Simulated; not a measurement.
C₂H₅ClO₂Si (`O/C=C(\O)[SiH2]Cl`) at its PBE0-D4/def2-TZVP geometry, where that method's forces vanish. Total charge 0; spin multiplicity 1.

```json
{"atom": "O1", "x (Å)": "1.2396", "y (Å)": "-0.1113", "z (Å)": "-2.2091"}
{"atom": "C2", "x (Å)": "0.8009", "y (Å)": "0.4439", "z (Å)": "-1.0703"}
{"atom": "C3", "x (Å)": "0.0791", "y (Å)": "-0.2103", "z (Å)": "-0.1511"}
{"atom": "O4", "x (Å)": "-0.1773", "y (Å)": "-1.5475", "z (Å)": "-0.4122"}
{"atom": "Si5", "x (Å)": "-0.4397", "y (Å)": "0.5689", "z (Å)": "1.4300"}
{"atom": "Cl6", "x (Å)": "-2.4541", "y (Å)": "0.1545", "z (Å)": "1.6756"}
{"atom": "H7", "x (Å)": "0.9195", "y (Å)": "-1.0242", "z (Å)": "-2.2248"}
{"atom": "H8", "x (Å)": "1.0935", "y (Å)": "1.4786", "z (Å)": "-0.9484"}
{"atom": "H9", "x (Å)": "-1.0475", "y (Å)": "-1.7753", "z (Å)": "-0.0708"}
{"atom": "H10", "x (Å)": "-0.2310", "y (Å)": "2.0327", "z (Å)": "1.3557"}
{"atom": "H11", "x (Å)": "0.2169", "y (Å)": "-0.0100", "z (Å)": "2.6255"}
```

(1) For each bond, give half the difference of the two atoms' forces along it (eV/Å; positive pushes the atoms apart) under PBE-D4, r2SCAN-D4, B3LYP-D4, ωB97M-V in def2-TZVPP. (Best estimate.)

Results:

(1) The calculation gave: 
```tsv
bond	length (Å)	PBE-D4	r2SCAN-D4	B3LYP-D4	ωB97M-V
O1–C2	1.341	0.32	0.25	0.34	0.36
O1–H7	0.968	0.40	0.00	-0.05	-0.13
C2–C3	1.339	0.34	0.13	-0.10	-0.27
C2–H8	1.082	-0.09	-0.15	-0.19	-0.11
C3–O4	1.386	0.25	0.30	0.35	0.37
C3–Si5	1.837	-0.26	-0.20	-0.06	0.01
O4–H9	0.962	0.38	0.00	-0.07	-0.11
Si5–Cl6	2.071	0.20	0.06	0.22	0.09
Si5–H10	1.480	0.07	-0.02	-0.12	-0.15
Si5–H11	1.482	0.07	-0.02	-0.12	-0.16
```

B3LYP here is the variant with VWN-RPA as its local correlation; programs differ in this.

All numbers were calculated with an electronic-structure code.

Wall-clock times of runs on this molecule (11 atoms): PBE-D4/def2-TZVPP single point, 3.1 s; PBE0-D4/def2-TZVPP single point, 4.2 s; r2SCAN-D4/def2-TZVPP single point, 6 s; B3LYP-D4/def2-TZVPP single point, 6.5 s; wB97M-V/def2-TZVPP single point, 15 s; PBE0-D4/def2-TZVP relaxation, 2 min. They ran on 4 threads of Arm Neoverse V1. The hosts were shared, so the times are rough. The program was a development build.
